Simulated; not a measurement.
`OC[CH2][SnH3]` + `NCF` → `FC[NH][SnH3]` + `CCO`  (ligand exchange at the Sn–C bond)

Gas-phase electronic energies from the program, PBE0-D4/def2-TZVP geometries. CCSD(T)/CBS adds triple-zeta CCSD(T) − MP2 to the extrapolated MP2 energy (def2 sets, frozen cores). Functionals use def2-TZVPP. def2 core potentials past Kr. For Sn outer-core shells are correlated without core-valence functions, which leaves a few kJ/mol of doubt a bond. One conformer a species, not always the lowest.

| level | ΔE (kJ/mol) |
| --- | --- |
| PBE0-D4 | -11.8 |
| HF/CBS(def2) | -22.1 |

Problem. What does CCSD(T)/CBS give? (Best estimate.)

Solution. The program gave: -14.0 kJ/mol. The listed levels differ from it by 2.2, -8.1 kJ/mol.

Largest T1 diagnostic among the species: 0.013.

In def2-TZVPP, CCSD(T) changes the Hartree–Fock value by +7.2 kJ/mol (the triples alone add +0.1 kJ/mol) and MP2 changes it by +8.8 kJ/mol.

CCSD(T)/CBS has its own doubt, a few kJ/mol and more with outer-core shells, so smaller differences from it don't rank the levels.

Wall-clock times of runs on species here (7 to 12 atoms): PBE0-D4/def2-TZVPP single point (4 runs), 1.1 to 2.4 s each; CCSD(T)/def2-TZVPP single point (4 runs), 13 s to 2.9 min each. They ran on 2 to 4 threads of Arm Neoverse V1 or Arm Neoverse V2 (where recorded). Some hosts were shared, and the program was a development build.
